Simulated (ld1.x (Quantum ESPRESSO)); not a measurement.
Building the RRKJ potential for aluminium (Al) (PW91, scalar-relativistic).

```json
{
 "Element": "aluminium (Al)",
 "Generator": "ld1.x (Quantum ESPRESSO) 7.5",
 "Type": "norm-conserving RRKJ (Kleinman–Bylander form)",
 "Functional": "PW91",
 "Relativity": "scalar-relativistic",
 "Frozen core": "[Ne]",
 "Valence charge": "3",
 "Reference configuration": "3s2 3p1",
 "Partial waves": "3p (bound): rc 2.80 bohr; 3s (bound): rc 1.60 bohr",
 "Local potential": "the s channel",
 "Core correction": "none"
}
```

All-electron outer shells of the reference configuration (PW91, scalar-relativistic, ld1.x):

| shell | level (eV) | outermost node (bohr) | outermost maximum (bohr) |
| --- | --- | --- | --- |
| 2s | -108.23 | 0.16 | 0.50 |
| 2p | -69.80 | – | 0.43 |
| 3s | -7.79 | 0.80 | 2.09 |
| 3p | -2.74 | 0.82 | 2.64 |

Q: Is a potential produced?

A: No. ld1.x (Quantum ESPRESSO) 7.5 stopped with "compute_chi: n is too large": near the origin the numerical χ = (ε − T − V_loc)φ did not join its small-r series within 0.05 bohr.

Time and hardware: the run behind this lasted 0.58 s of wall time on one thread (processor not recorded).
